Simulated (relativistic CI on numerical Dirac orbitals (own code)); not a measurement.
Slater and spin-orbit integrals, Mt⁹⁷⁺

These numbers are calculated, not measured: Dirac-Coulomb-Breit CI, orbitals from a KLI potential per configuration, a model potential for QED, unscaled Slater integrals (own radial code, finite nucleus).

Slater integrals F^k, G^k are unscaled and averaged over j, outside the closed core [Ne]; ζ comes from projecting the Hamiltonian with its Breit term on Σ l·s of the shell.

- 3s 3p: G^1(3s,3p) = 1.1211e+06, ζ(3p) = 1.4094e+07 cm⁻¹; <r>(3s) = 0.1052, <r^2>(3s) = 0.01281, <r>(3p) = 0.1092, <r^2>(3p) = 0.01402 (bohr units).
- 3p2: F^2(3p,3p) = 856880, ζ(3p) = 1.4098e+07 cm⁻¹; <r>(3p) = 0.1092, <r^2>(3p) = 0.01403 (bohr units).
- 3s 3d: G^2(3s,3d) = 783440, ζ(3d) = 1.58e+06 cm⁻¹; <r>(3s) = 0.1052, <r^2>(3s) = 0.01281, <r>(3d) = 0.1003, <r^2>(3d) = 0.01161 (bohr units).

Averages of the first 10 configurations, taken without configuration mixing, which lowers the lowest level and can move excited configurations by several eV; other configurations of the list can lie among them:

| Configuration | Parity | States | Average energy above the lowest level (eV) |
| --- | --- | --- | --- |
| 3s2 | even | 1 | 5.1 |
| 3s 3p | odd | 12 | 2034.2 |
| 3p2 | even | 15 | 4103.3 |
| 3s 3d | even | 20 | 3534.6 |
| 3d2 | even | 45 | 7084.5 |
| 3p 3d | odd | 60 | 5586.5 |
| 3p 4s | odd | 12 | 10797.1 |
| 3s 4s | even | 4 | 8736.3 |
| 3d 4s | even | 20 | 12279.5 |
| 3s 4p | odd | 12 | 9573.1 |

Run time: the run behind this took 1.3 s of wall time on one thread (processor not recorded).
